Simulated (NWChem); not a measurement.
BH₃OF₂; SMILES of its parts FBF.O

```xyz
7

B     -0.4761     0.3079     0.0000
H     -1.6927     0.2519     0.0000
F      0.1539     0.7002     1.1519
F      0.1539     0.7002    -1.1519
O      0.0105    -1.4351     0.0000
H      0.6097    -1.4568     0.7769
H      0.6097    -1.4568    -0.7769
```
Atoms are numbered in this order, from 1.

Results from NWChem. Pople sets run with spherical d functions. Coordinates come from a PBE-D3(BJ)/def2-SVP optimisation. Vertical excitations in the gas phase; the lowest state need not have the same character in each row.

| level | lowest excitation, singlet (eV) | oscillator strength of that lowest state | orbital gap (eV) |
|---|---|---|---|
| PBE/6-31+G*, full TDDFT | 6.54 | 0.058 | 6.40 |
| B3LYP/6-31+G*, full TDDFT | 7.44 | 0.066 | 8.27 |
| CAM-B3LYP/6-31+G*, full TDDFT | (withheld) | (withheld) | (withheld) |
| LDA (Slater exchange, VWN5)/6-31+G*, full TDDFT | 6.54 | 0.061 | 6.40 |

Problem. What belongs in the gaps?

Solution. 
- CAM-B3LYP/6-31+G*, full TDDFT, lowest excitation, singlet (eV): 8.12
- CAM-B3LYP/6-31+G*, full TDDFT, oscillator strength of that lowest state: 0.080
- CAM-B3LYP/6-31+G*, full TDDFT, orbital gap (eV): 10.96
